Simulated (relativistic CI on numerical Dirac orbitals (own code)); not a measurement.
**Forbidden lines of Bh63+**

Calculated at this level of theory: Dirac-Coulomb-Breit CI, orbitals from a KLI potential per configuration, a model potential for QED, unscaled Slater integrals (own radial code, finite nucleus).

CI space (outside the closed core [Ar] 3d10): 4s2 4p6 4d8, 4s2 4p6 4d7 4f, 4s2 4p5 4d9, 4s2 4p5 4d8 4f, 4s 4p6 4d9, 4s 4p6 4d8 4f, 4s2 4p6 4d7 5s, 4s2 4p6 4d6 4f 5s, 4s2 4p6 4d7 5p, 4s2 4p5 4d8 5s, 4s2 4p6 4d7 5f, 4s2 4p6 4d6 5s 5p, 4p6 4d9 4f, 4s2 4p6 4d7 6p, 4s 4p6 4d8 5p, 4p6 4d9 5p, 4p6 4d10, 4p5 4d10 4f, 4p6 4d9 5s, 4p5 4d10 5s, 4p5 4d9 4f 5s. Double excitations out of closed p, d and f shells are left out; levels of such configurations are missing from the list, as are those of other unlisted configurations, and high levels can miss mixing partners.

```csv
λ vac (nm),Lower,Upper,Type,A (s⁻¹),E lower (eV),E upper (eV)
9.2112,4s2 4p6 4d7 4f 3H°_6 [15],4s2 4p6 4d7 4f 3K°_7 [74],M1,1.47e+06,356.827,491.428
9.4122,4s2 4p6 4d8 3P_1 [6],4s2 4p6 4d8 3P_0 [9],M1,3.50e+07,129.037,260.764
9.6041,4s2 4p6 4d8 3F_4 [1],4s2 4p6 4d8 1G_4 [7],M1,5.27e+06,0.000,129.095
9.6638,4s2 4p6 4d7 4f 3I°_7 [29],4s2 4p6 4d7 4f 3H°_6 [107],M1,3.28e+06,394.151,522.449
9.7603,4s2 4p6 4d7 4f 3I°_7 [16],4s2 4p6 4d7 4f 1I°_6 [69],M1,1.79e+06,357.346,484.375
9.7887,4s2 4p6 4d7 4f 3H°_6 [26],4s2 4p6 4d7 4f 3H°_6 [97],M1,3.77e+06,389.741,516.402
9.8819,4s2 4p6 4d7 4f 5I°_8 [27],4s2 4p6 4d7 4f 3I°_7 [99],M1,3.56e+06,391.142,516.608
9.9644,4s2 4p6 4d8 3F_3 [4],4s2 4p6 4d8 3F_2 [8],M1,2.30e+07,119.208,243.635
9.9919,4s2 4p6 4d7 4f 3I°_7 [29],4s2 4p6 4d7 4f 3I°_6 [102],M1,9.85e+06,394.151,518.235
10.062,4s2 4p6 4d7 4f 3H°_6 [34],4s2 4p6 4d7 4f 3H°_6 [120],M1,2.82e+06,407.966,531.186
10.096,4s2 4p6 4d8 1D_2 [2],4s2 4p6 4d8 3P_1 [6],M1,9.38e+06,6.238,129.037
10.125,4s2 4p6 4d7 4f 3I°_7 [29],4s2 4p6 4d7 4f 3I°_7 [99],M1,6.45e+06,394.151,516.608
10.219,4s2 4p6 4d7 4f 5I°_8 [27],4s2 4p6 4d7 4f 5I°_8 [93],M1,1.06e+07,391.142,512.475
10.244,4s2 4p6 4d7 4f 3G°_4 [18],4s2 4p6 4d7 4f 3H°_4 [66],M1,4.02e+06,361.422,482.448
10.254,4s2 4p6 4d7 4f 3H°_6 [15],4s2 4p6 4d7 4f 3K°_6 [60],M1,6.35e+06,356.827,477.740
10.298,4s2 4p6 4d7 4f 3I°_7 [16],4s2 4p6 4d7 4f 3K°_6 [60],M1,3.14e+06,357.346,477.740
10.359,4s2 4p6 4d8 1D_2 [2],4s2 4p6 4d8 3P_2 [5],M1,1.16e+07,6.238,125.926
10.361,4s2 4p6 4d7 4f 5I°_8 [27],4s2 4p6 4d7 4f 5I°_7 [90],M1,1.49e+07,391.142,510.807
10.376,4s2 4p6 4d7 4f 3I°_7 [16],4s2 4p6 4d7 4f 3L°_7 [58],M1,9.72e+06,357.346,476.836
10.401,4s2 4p6 4d8 3F_4 [1],4s2 4p6 4d8 3F_3 [4],M1,1.89e+07,0.000,119.208
10.514,4s2 4p6 4d7 4f 3H°_6 [15],4s2 4p6 4d7 4f 5I°_6 [53],M1,3.85e+06,356.827,474.755
10.533,4s2 4p6 4d8 3P_2 [5],4s2 4p6 4d8 3F_2 [8],M1,6.89e+06,125.926,243.635
10.560,4s2 4p6 4d7 4f 3I°_7 [16],4s2 4p6 4d7 4f 5I°_6 [53],M1,1.44e+07,357.346,474.755
10.628,4s2 4p6 4d7 4f 3I°_7 [29],4s2 4p6 4d7 4f 5I°_7 [90],M1,3.88e+06,394.151,510.807
10.760,4s2 4p6 4d7 4f 3H°_6 [26],4s2 4p6 4d7 4f 5G°_6 [84],M1,5.57e+06,389.741,504.966
10.975,4s2 4p6 4d8 1D_2 [2],4s2 4p6 4d8 3F_3 [4],M1,1.51e+06,6.238,119.208
11.188,4s2 4p6 4d7 4f 3I°_7 [29],4s2 4p6 4d7 4f 5G°_6 [84],M1,5.59e+06,394.151,504.966
11.244,4s2 4p6 4d7 4f 3H°_6 [34],4s2 4p6 4d7 4f 3I°_6 [102],M1,4.76e+06,407.966,518.235
11.538,4s2 4p6 4d8 1S_0 [3],4s2 4p6 4d8 3P_1 [6],M1,5.16e+06,21.577,129.037
14.535,4s2 4p6 4d7 4f 3G°_5 [41],4s2 4p6 4d7 4f 5G°_6 [84],M1,4.18e+06,419.668,504.966
```

Terms are leading LS components. Brackets give the number of a level in order of energy, since labels repeat. The list gives strong lines, with weight on those to low levels, among the lowest 400 of 2840 levels, so that lines to higher ones, which can be the strongest, are missing. Levels whose partners in the same complex of configurations lie outside the list can be far off, and so can their lines. Rates are taken at the computed energies, electric ones in the length gauge.

At this charge energies of transitions that change n are usually good to better than 1 %, and those within a shell (Δn = 0) to a few per cent.

LS names give the leading component of a level, which can be under half, so a name can repeat, a term be missing and a line seem to break the LS rules.

Timing: the calculation behind this took 2.1 s of wall time on one thread of Intel Xeon 6975P-C (Granite Rapids). The host was shared with other jobs.
